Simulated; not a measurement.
A set of 12 reactions (redistribution), with CCSD(T)/CBS values in kJ/mol:

```tsv
reaction	ΔE
`N[SiH]([GaH2])BF` + `OBF` → `FBBF` + `N[SiH](O)[GaH2]`	65.7
`[BH2][GeH2][SiH2]C` + `BC(C)=C=C` → `BC(B)=C=C` + `C[SiH2][GeH2][CH3]`	-56.1
`[NH2][Ga]([F])[SiH2]F` + `[OH][SnH]([Cl])[Cl]` → `[OH][SnH]([Cl])[SiH2]F` + `[NH2][Ga]([F])[Cl]`	-19.5
`N[SiH2]CBO` + `[NH2][AlH][SiH2]S` → `N[SiH2][AlH][SiH2]S` + `NCBO`	175.0
`FC([SiH3])I` + `O[Si](O)(O)Cl` → `FC(I)[SiH2]Cl` + `O[SiH](O)O`	11.5
`C[N](C)[Y]([F])[N](C)C` + `C[Si]N` → `C[N](C)[Y]([NH2])[F]` + `C[Si]N(C)C`	-11.2
`C[CH](C)[In]([OH])[CH](C)C` + `[OH][Mg][SH]` → `C[CH](C)[In]([OH])[SH]` + `C[CH](C)[Mg][OH]`	46.6
`C[O][Ga]([OH])[SH]` + `FB(F)Br` → `C[O][Ga]([SH])[Br]` + `OB(F)F`	-139.5
`C[O][Ga]([OH])[SH]` + `[Cl][Sn][Br]` → `[OH][Ga]([SH])[Br]` + `C[O][Sn][Cl]`	-1.0
`C=CB(C)N` + `C[O][InH2]` → `CB(C)N` + `C=C[O][InH2]`	-38.8
`C[SiH2]CCF` + `NC[CH2][SbH2]` → `N[SiH2]CCF` + `CC[CH2][SbH2]`	-79.4
`[NH2][GeH]1[CH2][SiH2]1` + `[OH][MgH]` → `[OH][GeH]1[CH2][SiH2]1` + `[NH2][MgH]`	49.7
```

Gas-phase electronic energies from the program, PBE0-D4/def2-TZVP geometries. CBS: MP2 limit from def2 TZ/QZ plus the TZ coupled-cluster correction, frozen cores. This one scheme is used for every species. DFT in def2-TZVPP. B3LYP here is the variant with VWN-RPA as its local correlation; programs differ in this. Elements past krypton have def2 core potentials. For Br, Ga, Ge, I, In, Mg, Sb, Sn, Y outer-core shells are correlated without core-valence functions, which leaves a few kJ/mol of doubt a bond. Scalar relativity is left out up to krypton. Each species was taken in one conformer, which may not be the lowest. Close contacts that the SMILES don't draw, and that count in the energies: S···Al 2.50 Å in `N[SiH2][AlH][SiH2]S`.

**Question.** Give the mean, mean absolute and largest difference (level minus CCSD(T)/CBS, kJ/mol) for: PBE-D4, r2SCAN-D4, B3LYP-D4, ωB97X-V, ωB97M-V, B2PLYP, PBE, B3LYP, MP2/def2-TZVPP, CCSD(T)/def2-TZVPP, HF/def2-QZVPP, SCS-MP2/def2-QZVPP, HF/CBS(def2), MP2/CBS(def2). (Estimate.)

**Answer.** The calculation gave: 
```csv
level,mean,mean absolute,largest
PBE-D4,-1.2,8.4,-33.1
r2SCAN-D4,-0.3,4.0,12.3
B3LYP-D4,-1.0,2.8,-5.1
ωB97X-V,-1.2,2.5,-6.2
ωB97M-V,-1.7,2.8,-5.5
B2PLYP,-1.0,2.7,6.1
PBE,-1.2,8.5,-29.6
B3LYP,-0.8,3.4,-9.7
MP2/def2-TZVPP,-0.9,3.5,8.8
CCSD(T)/def2-TZVPP,-0.7,2.2,-5.5
HF/def2-QZVPP,-1.4,10.2,34.4
SCS-MP2/def2-QZVPP,-0.3,3.6,13.6
HF/CBS(def2),-1.4,10.2,34.7
MP2/CBS(def2),-0.2,3.6,11.7
```

The largest T1 diagnostic in the set is 0.017, for `C[O][InH2]` (customary mark 0.02).

CCSD(T)/CBS is a level of theory with its own doubt, and the functionals carry their triple-zeta basis error, so these figures describe this set and don't rank the functionals.

Wall-clock times of runs on species here (3 to 23 atoms): PBE-D4/def2-TZVPP single point (47 runs), 0.45 to 12 s each on 2 to 4 threads, plus one NVIDIA H100 GPU for 5 of the runs; wB97X-V/def2-TZVPP single point (47 runs), 1.4 to 16 s each on 2 to 4 threads, plus one NVIDIA H100 GPU for 5 of the runs; MP2/def2-QZVPP single point (40 runs), 3.8 to 33 s each on 2 to 4 threads, plus one NVIDIA H100 GPU for 7 of the runs; PBE0-D4/def2-TZVP vibrational analysis (34 runs), 4.2 s to 3.9 min each on 2 to 4 threads, plus one NVIDIA H100 GPU for 2 of the runs. They ran on various AMD EPYC, Arm Neoverse and Intel Xeon processors (where recorded). Some hosts and some GPUs were shared, and the program was a development build.
